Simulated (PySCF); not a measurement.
# Spin-rotation constants: `C[O][AlH2-][NH+](C)C`, C3H12AlNO

Geometry (Å), atoms numbered from 1 in this order:
```xyz
18

C     3.055   -0.064    0.594
O     1.892    0.137   -0.141
Al    0.578    0.436   -1.106
N    -0.993   -0.426   -0.060
C    -2.190   -0.320   -0.879
C    -1.162    0.216    1.235
H     3.811   -0.561   -0.020
H     3.460    0.893    0.935
H     2.852   -0.689    1.470
H     0.044    1.897   -1.118
H     0.467   -0.441   -2.385
H    -0.789   -1.413    0.085
H    -3.067   -0.760   -0.393
H    -2.012   -0.814   -1.832
H    -2.378    0.734   -1.079
H    -2.043   -0.155    1.769
H    -1.262    1.289    1.075
H    -0.272    0.047    1.839
```

Theory: PySCF, GIAO B3LYP/pcSseg-1 magnetisability, rotational g tensor and spin-rotation constants, non-relativistic, gas phase. Geometry: GFN2-xTB.

Q: Give the nuclear spin-rotation constants along the inertial axes (H = +C I·J) beside the isotropic shieldings.

A: Rotational constants 5.0112, 1.4809, 1.2480 GHz. A star marks the isotopologue with that one atom substituted, in its own axes.
| atom | isotope | Caa (kHz) | Cbb (kHz) | Ccc (kHz) | mean (kHz) | σ (ppm) |
| --- | --- | --- | --- | --- | --- | --- |
| Al3 | 27Al | 2.824 | 0.849 | 0.608 | 1.427 | 450.2 |
| N4 | 14N | 0.261 | 0.083 | 0.047 | 0.130 | 215.0 |
| H7 | 1H | -0.235 | -0.064 | -0.055 | -0.118 | 27.5 |
| H8 | 1H | -0.371 | -0.135 | 0.038 | -0.156 | 27.5 |
| H9 | 1H | -0.495 | 0.026 | -0.072 | -0.180 | 27.7 |
| H10 | 1H | -0.343 | -0.112 | 0.021 | -0.145 | 28.4 |
| H11 | 1H | -0.348 | -0.018 | -0.051 | -0.139 | 28.2 |
| H12 | 1H | -0.590 | -0.178 | 0.005 | -0.254 | 30.5 |
| H13 | 1H | -0.109 | -0.099 | -0.129 | -0.112 | 29.7 |
| H14 | 1H | -0.524 | -0.013 | -0.078 | -0.205 | 28.8 |
| H15 | 1H | -0.526 | -0.152 | 0.026 | -0.217 | 29.4 |
| H16 | 1H | -0.091 | -0.091 | -0.135 | -0.106 | 29.5 |
| H17 | 1H | -0.563 | -0.149 | 0.036 | -0.225 | 29.3 |
| H18 | 1H | -0.008 | -0.102 | -0.131 | -0.080 | 28.8 |
| C1 | 13C* | 0.831 | 0.314 | 0.291 | 0.479 | 126.0 |
| O2 | 17O* | -0.504 | -0.046 | -0.051 | -0.201 | 327.9 |
| C5 | 13C* | 0.774 | 0.248 | 0.249 | 0.424 | 146.1 |

For the geometry as given, no vibrational averaging.

Q: How do the rotational constants and the g tensor change when H7, H8, H9, H10, H11, H12, H13, H14, H15, H16, H17, H18 are replaced by deuterium?

A: Constants 3.7755, 1.2164, 1.0317 GHz; g -0.0264, -0.0065, -0.0069, against -0.0352, -0.0077, -0.0081 before.

The PySCF run behind this (18 atoms in its input) needed 41 s of wall time on one thread of Arm Neoverse N1, with a peak memory of 0.78 GiB. The host was shared with other jobs.
